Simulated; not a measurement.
A set of 12 reactions (ligand exchange), with CCSD(T)/CBS values in kJ/mol:

```json
{"reaction": "`[SiH3]C[CH2][GaH2]` + `[OH][AlH2]` → `[AlH2][O][GaH2]` + `CC[SiH3]`", "ΔE": "-92.5"}
{"reaction": "`[SH][Al]([Cl])[Cl]` + NH₃ → `[NH2][Al]([Cl])[Cl]` + H₂S", "ΔE": "17.8"}
{"reaction": "`C[SiH2]N(C)C` + `BNC` → `BN(C)[SiH2]C` + `CNC`", "ΔE": "6.8"}
{"reaction": "`B/C=[N]\\[AlH][SiH3]` + `C=C([SiH3])S` → `BSC(=C)[SiH3]` + `C=[N][AlH][SiH3]`", "ΔE": "-72.7"}
{"reaction": "`N[SiH](F)[SeH]` + `OCF` → `N[SiH](F)OCF` + H₂Se", "ΔE": "-46.6"}
{"reaction": "`N[SiH2]BF` + `CC(=O)O` → `CC(=O)OBF` + `N[SiH3]`", "ΔE": "-147.2"}
{"reaction": "`O[SiH2][Se][SiH3]` + `[NH2][AlH][OH]` → `[OH][AlH][NH][SiH3]` + `O[SiH2][SeH]`", "ΔE": "15.2"}
{"reaction": "`O[SiH2]/C=C/[SiH3]` + `C[O][AlH][SH]` → `C[O][AlH][S][SiH3]` + `C=C[SiH2]O`", "ΔE": "-61.7"}
{"reaction": "`O[SiH](O)[GeH3]` + `CN[SiH3]` → `CN([SiH3])[SiH](O)O` + GeH₄", "ΔE": "-79.4"}
{"reaction": "`BCC(C)N` + `OBF` → `BOBF` + `CC(C)N`", "ΔE": "-116.0"}
{"reaction": "`C[Si](N)(N)[SiH3]` + `CCS` → `CCS[SiH3]` + `C[SiH](N)N`", "ΔE": "-62.7"}
{"reaction": "`C/C([SiH3])=C\\F` + `C=CS` → `C=CS[SiH3]` + `C/C=C\\F`", "ΔE": "-50.7"}
```

Program: an electronic-structure code. Geometries: PBE0-D4/def2-TZVP. ΔE: electronic, gas phase. CCSD(T)/CBS is the MP2 limit (def2-TZVPP, def2-QZVPP) plus CCSD(T) − MP2 in def2-TZVPP, frozen cores. This one scheme is used for every species. Double bonds are as drawn, so ΔE can hold a change between cis and trans. DFT in def2-TZVPP. B3LYP here is the variant with VWN-RPA as its local correlation; programs differ in this. For Ga, Ge, Se outer-core shells are correlated without core-valence functions, which leaves a few kJ/mol of doubt a bond. Scalar relativity is left out up to krypton. Each species was taken in one conformer, which may not be the lowest. Close contacts that the SMILES don't draw, and that count in the energies: N···B 1.76 Å in `B/C=[N]\[AlH][SiH3]`.

Q: Give the mean, mean absolute and largest difference (level minus CCSD(T)/CBS, kJ/mol) for: PBE-D4, PBE0-D4, B3LYP-D4, ωB97M-V, B2PLYP, PBE, r2SCAN, PBE0, B3LYP, CCSD/def2-TZVPP, MP2/def2-QZVPP, SCS-MP2/def2-QZVPP, HF/CBS(def2), CCSD/CBS(def2). (An estimate is asked.)

A: the program gave:
```json
{"level": "PBE-D4", "mean": "8.9", "mean absolute": "8.9", "largest": "17.9"}
{"level": "PBE0-D4", "mean": "5.5", "mean absolute": "5.7", "largest": "10.4"}
{"level": "B3LYP-D4", "mean": "-1.7", "mean absolute": "4.2", "largest": "-14.0"}
{"level": "ωB97M-V", "mean": "-0.5", "mean absolute": "2.2", "largest": "3.1"}
{"level": "B2PLYP", "mean": "-3.4", "mean absolute": "5.0", "largest": "-17.2"}
{"level": "PBE", "mean": "8.5", "mean absolute": "8.5", "largest": "24.6"}
{"level": "r2SCAN", "mean": "1.5", "mean absolute": "2.6", "largest": "-6.7"}
{"level": "PBE0", "mean": "5.1", "mean absolute": "5.6", "largest": "16.2"}
{"level": "B3LYP", "mean": "-2.5", "mean absolute": "6.8", "largest": "-19.8"}
{"level": "CCSD/def2-TZVPP", "mean": "-3.1", "mean absolute": "4.2", "largest": "-10.0"}
{"level": "MP2/def2-QZVPP", "mean": "-1.4", "mean absolute": "3.3", "largest": "-8.7"}
{"level": "SCS-MP2/def2-QZVPP", "mean": "-4.1", "mean absolute": "4.1", "largest": "-12.0"}
{"level": "HF/CBS(def2)", "mean": "-15.6", "mean absolute": "15.6", "largest": "-44.7"}
{"level": "CCSD/CBS(def2)", "mean": "-1.6", "mean absolute": "1.7", "largest": "-5.5"}
```

The largest T1 diagnostic in the set is 0.016, for `B/C=[N]\[AlH][SiH3]` (customary mark 0.02).

CCSD(T)/CBS is a level of theory with its own doubt, and the functionals carry their triple-zeta basis error, so these figures describe this set and don't rank the functionals.

Wall times of runs on species here (3 to 16 atoms): PBE-D4/def2-TZVPP single point (48 runs), 0.2 to 6 s each on 2 to 4 threads, plus one NVIDIA H100 GPU for 3 of the runs; B3LYP-D4/def2-TZVPP single point (48 runs), 0.25 to 12 s each on 2 to 4 threads, plus one NVIDIA H100 GPU for 3 of the runs; wB97M-V/def2-TZVPP single point (48 runs), 0.7 to 26 s each on 2 to 4 threads, plus one NVIDIA H100 GPU for 3 of the runs; MP2/def2-QZVPP single point (38 runs), 4.1 to 43 s each on 2 to 4 threads, plus one NVIDIA H100 GPU for 3 of the runs; CCSD(T)/def2-QZVPP single point (10 runs), 4.5 s to 5.6 min each on 2 to 4 threads, plus one NVIDIA H100 GPU for 2 of the runs; PBE0-D4/def2-TZVP vibrational analysis (38 runs), 2.9 s to 6.6 min each on 2 to 4 threads, plus one NVIDIA H100 GPU for one of the runs. They ran on various AMD EPYC, Arm Neoverse and Intel Xeon processors (where recorded). Some hosts and some GPUs were shared with other jobs. The program was a development build.
